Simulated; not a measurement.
Rf15+, configuration [Xe] 4f14 5d10 5f(5/2: 6, 7/2: 2) 6s1 6p(1/2: 2, 3/2: 0) (not the ground configuration). Calculated with a radial shooting solver on a logarithmic mesh with Libxc functionals: Dirac Kohn-Sham, BLYP, spin-unpolarised, spherical densities, finite nucleus; Fermi nuclear charge, rms radius 5.95 fm (estimated from 0.836 A^(1/3) + 0.57 fm).

Unscreened Slater integrals over Kohn-Sham orbitals (eV). Large and small components are both included. Empty in this configuration: 6p3/2.

integral          value
F0(5f7/2,5f7/2)  30.811
F2(5f7/2,5f7/2)  15.970
F4(5f7/2,5f7/2)  10.744
F6(5f7/2,5f7/2)  8.0210
F0(5f7/2,5f5/2)  31.051
F2(5f7/2,5f5/2)  16.078
F4(5f7/2,5f5/2)  10.814
G2(5f7/2,5f5/2)  16.039
G4(5f7/2,5f5/2)  10.792
G6(5f7/2,5f5/2)  8.0566
F0(5f7/2,6p1/2)  25.470
G4(5f7/2,6p1/2)  5.4869
F0(5f7/2,6s1/2)  26.360
G3(5f7/2,6s1/2)  6.9971
F0(5f7/2,6p3/2)  23.334
F2(5f7/2,6p3/2)  9.9129
G2(5f7/2,6p3/2)  4.4405
G4(5f7/2,6p3/2)  3.7144
F0(5f5/2,5f5/2)  31.298
F2(5f5/2,5f5/2)  16.199
F4(5f5/2,5f5/2)  10.895
F0(5f5/2,6p1/2)  25.583
G2(5f5/2,6p1/2)  6.7709
F0(5f5/2,6s1/2)  26.486
G3(5f5/2,6s1/2)  6.7915
F0(5f5/2,6p3/2)  23.420
F2(5f5/2,6p3/2)  9.8175
G2(5f5/2,6p3/2)  4.2545
G4(5f5/2,6p3/2)  3.5863
F0(6p1/2,6p1/2)  22.814
F0(6p1/2,6s1/2)  23.364
G1(6p1/2,6s1/2)  16.309
F0(6p1/2,6p3/2)  21.371
G2(6p1/2,6p3/2)  10.634
F0(6s1/2,6s1/2)  23.975
F0(6s1/2,6p3/2)  21.782
G1(6s1/2,6p3/2)  12.756
F0(6p3/2,6p3/2)  20.276
F2(6p3/2,6p3/2)  11.182

Run time: the run behind this took 0.25 s (wall time) on one thread (processor not recorded).
